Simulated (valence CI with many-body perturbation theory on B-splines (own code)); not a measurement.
Forbidden lines of Np IV

Computed by relativistic CI+MBPT: four valence electrons over a frozen Dirac-Fock core [Rn], radial functions for each j: 8 s, 8 p, 9 d, 9 f, 6 g, 3 h, 2 i, with the one-electron correlation potential Σ1, the two-electron term Σ2, the three-electron term Σ3, Breit, model QED; the open f shell's mean field enters the energy denominators; selected CI, second order for the rest, scaled by the run's own slope (own B-spline code, finite nucleus).

Against measured spectra of neutral and singly charged lanthanides and actinides this method errs by a few hundred cm⁻¹ within a configuration and by up to about 5,000 between configurations. No measured spectrum was set against this ion. As an estimate, terms of the open shell hold to a few per cent of their energy, and close levels can change places. Core correlation moves these levels by up to 39000 cm⁻¹, and in measured spectra 5 to 20 % of such shifts remained as error; rates that hang on mixing are uncertain with them. Among the levels kept, up to 440 cm⁻¹ of a level comes from second order outside the variational space, and about a tenth of that is noise between levels of different J, which matters for small intervals.

Lines 51 to 100 of 118 in falling wavelength, among levels below 36802 cm⁻¹, chosen from the decays that carry over 1 % of a level's rate. Wavelengths and rates use the calculated energies, so an error of 2000 cm⁻¹ moves a line at 12940 Å by 26 % and its rate by three times that or more. Electric multipoles are in the length gauge, E1 and E2 with the static RPA response of the core. Weak lines are less certain than strong ones. Lines between different terms over intervals too small for the method are left out, as are lines whose strength nearly cancels. Where a level lies close to another of its J and parity, the split of strength between their lines is uncertain. Branching is blank where the lifetime is uncertain.

Names give the largest LS component (configuration and term), which can be under half, so a name can repeat, a term be missing and a line seem to break the LS rules; names also repeat where a configuration has a term twice. Letters in brackets count levels of one name in rising energy.

```tsv
λ vac (Å)	Upper	Lower	Type	A (s⁻¹)	Branch %
12940	5f4 5G_4	5f4 3G_4 [a]	M1	3.54e+00	23.8
12280	5f4 3P_1	5f4 5S_2	M1	5.50e+00	52.6
12140	5f4 3P_1	5f4 5G_2	M1	2.64e-01	2.5
12120	5f4 3K_6 [a]	5f4 5I_6	M1	1.90e+00	16.6
11750	5f4 3M_8 [a]	5f4 5I_7	M1	2.42e+00	39.7
11680	5f4 5F_5 [a]	5f4 5I_6	M1	8.79e-01	18.9
11530	5f4 1D_2 [a]	5f4 5S_2	M1	2.94e+00	27.1
11510	5f4 5F_5 [b]	5f4 3G_4 [a]	M1	8.62e-01	14.7
11410	5f4 1D_2 [a]	5f4 5G_2	M1	1.51e+00	13.9
11370	5f4 5F_2	5f4 5I_4	E2	9.37e-04	100.0
11280	5f4 3K_7	5f4 3K_6 [a]	M1	1.11e+01	56.9
11070	5f4 3F_4 [a]	5f4 5G_3	M1	3.24e-01	3.7
10850	5f4 3D_3	5f4 5G_3	M1	1.59e+00	29.5
10800	5f4 3D_2	5f4 5F_1	M1	4.08e+00	31.5
10710	5f4 1D_2 [a]	5f4 5F_3	M1	6.58e-01	6.1
10340	5f4 3L_7	5f4 5I_6	M1	6.49e+00	68.9
10190	5f4 3H_6 [a]	5f4 3K_6 [a]	M1	8.16e-01	26.3
9957	5f4 3D_3	5f4 5S_2	M1	5.23e-01	9.7
9867	5f4 3D_3	5f4 5G_2	M1	9.28e-01	17.2
9577	5f4 3F_2 [a]	5f4 5G_3	M1	6.87e+00	36.6
9504	5f4 3F_4 [a]	5f4 5F_3	M1	1.22e+00	14.0
9279	5f4 5D_1	5f4 5G_2	M1	1.57e-02	1.4
9236	5f4 3P_1	5f4 5F_1	M1	4.54e+00	43.4
9164	5f4 3D_2	5f4 5F_2	M1	2.93e-01	2.3
9081	5f4 5D_0	5f4 5F_1	M1	4.56e-02	48.6
8872	5f4 3F_2 [a]	5f4 5S_2	M1	1.79e+00	9.5
8824	5f4 5G_5	5f4 3G_4 [a]	M1	1.45e-01	
8803	5f4 1D_2 [a]	5f4 5F_1	M1	5.25e+00	48.4
8800	5f4 3F_2 [a]	5f4 5G_2	M1	4.47e+00	23.8
8763	5f4 3G_4 [a]	5f4 5I_4	M1	6.76e+00	85.5
8633	5f4 3F_4 [a]	5f4 3G_4 [a]	M1	4.17e+00	47.8
8507	5f4 3K_6 [a]	5f4 5I_5	M1	9.57e+00	83.4
8499	5f4 3D_3	5f4 3G_4 [a]	M1	4.26e-01	7.9
8469	5f4 3I_5 [a]	5f4 3G_4 [a]	M1	3.22e+00	
8380	5f4 3F_2 [a]	5f4 5F_3	M1	1.22e+00	6.5
8299	5f4 3M_9	5f4 5I_8	M1	2.96e+00	49.5
8288	5f4 5F_5 [a]	5f4 5I_5	M1	1.51e+00	32.5
8033	5f4 5F_4	5f4 5I_5	M1	1.22e+00	18.5
8017	5f4 5F_3	5f4 5I_4	M1	3.61e-01	
7967	5f4 5F_5 [b]	5f4 5I_6	M1	1.65e+00	28.0
7895	5f4 5D_0	5f4 5F_2	E2	4.75e-02	50.7
7839	5f4 5G_6	5f4 5I_7	M1	1.22e+00	23.6
7835	5f4 3P_0 [a]	5f4 5F_1	M1	1.98e+00	88.1
7684	5f4 1D_2 [a]	5f4 5F_2	M1	3.49e-01	3.2
7667	5f4 5G_2	5f4 5I_4	E2	1.50e-02	
7480	5f4 5D_1	5f4 5F_1	M1	2.16e-02	1.9
7165	5f4 3F_2 [a]	5f4 5F_1	M1	2.74e+00	14.6
7161	5f4 5G_3	5f4 5I_4	M1	8.81e-01	
7157	5f4 3L_8	5f4 5I_7	M1	7.28e-01	13.2
7024	5f4 3K_7	5f4 5I_7	M1	7.47e-01	3.8
```

Timing: the calculation behind this needed 13 min (wall time) on one thread of Intel Xeon at 2.3 GHz. The host was shared with other jobs, which can slow a run.
